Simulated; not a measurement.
Isoelectronic series with 2 electrons, all held in the configuration [He], which need not be the ground one along the series. Method: Dirac Kohn-Sham, PBE, spin-unpolarised, spherical densities, finite nucleus; Fermi nuclear charge, rms radius of each element as measured or else 0.836 A^(1/3) + 0.57 fm; computed with a radial shooting solver on a logarithmic mesh with Libxc functionals. Total energies (hartree) and orbital eigenvalues (hartree):

ion,E (hartree),1s1/2
He,-2.89307,-0.57931
Ne8+,-93.91468,-41.75229
Ar16+,-314.03075,-147.4321
Fe24+,-665.57267,-318.7494
Se32+,-1152.36232,-557.5768
Mo40+,-1779.93100,-866.6362
Sn48+,-2555.84837,-1249.660
Ce56+,-3490.2170,-1711.637
Dy64+,-4596.3638,-2259.148
W72+,-5892.0887,-2900.986
Pb80+,-7401.1477,-3648.884
Th88+,-9155.5252,-4518.632
Sg104+,-13602.7597,-6723.544
Fl112+,-16455.3746,-8137.383

Estimate the row of Cf96+.

Answer. E (hartree) -11201.3538; 1s1/2 -5532.984.

Run times: 15 timed runs behind this took 0.01 to 0.02 s of wall time each (median 0.02 s), on one thread (processor not recorded).
